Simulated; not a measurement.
Ni9+, configuration [Ne] 3s1 3p6 3d2 (not the ground configuration).

All-electron calculation, scalar-relativistic Kohn-Sham, r2SCAN, spin-polarised, spherical densities, finite nucleus; open shells are filled with parallel spins first; meta-GGA in the generalised Kohn-Sham scheme; Fermi nuclear charge, rms radius 3.7757 fm. Program: a radial shooting solver on a logarithmic mesh with Libxc functionals.

Energy parts (Ry):
part                       energy
total                 -2975.77955
kinetic                3018.64004
electron-nucleus      -6822.94722
Hartree                 941.13838
exchange-correlation   -112.61074

Orbitals (lengths in bohr, moments of r in powers of bohr; <r^-3> diverges for s and p1/2; r(max) is where P^2 peaks):
orbital,occ.,eigenvalue (Ry),<1/r>,r(max),<r^4>,<r^-3>
1s up,1,-622.4843,28.09,0.03540,0.00003998,-
1s down,1,-622.4278,28.08,0.03541,0.00003998,-
2s up,1,-90.01365,6.096,0.2042,0.008595,-
2s down,1,-89.77221,6.104,0.2042,0.008514,-
2p up,3,-79.71681,5.963,0.1649,0.006473,625.3
2p down,3,-79.51520,5.972,0.1648,0.006398,627.3
3s up,1,-23.55844,2.104,0.6131,0.4167,-
3s down,0,-22.95264,2.082,0.6159,0.4320,-
3p up,3,-20.38365,1.999,0.6104,0.4657,102.6
3p down,3,-19.78829,1.979,0.6134,0.4858,100.4
3d up,2,-15.41049,1.813,0.5434,0.5027,12.53
3d down,0,-14.81975,1.801,0.5435,0.5340,12.44

The highest occupied level is 3d up at -209.67 eV. The configuration is held as typed, so some empty levels lie below it. Summed over all electrons, <r^2> = 5.362 bohr^2, which gives a Langevin (diamagnetic) susceptibility term of -4.25 x 10^-6 cm^3/mol. The density falls to 0.001 e/bohr^3 at r = 1.86 bohr.

Cost: the calculation behind this took 0.15 s of wall time on one thread (processor not recorded).
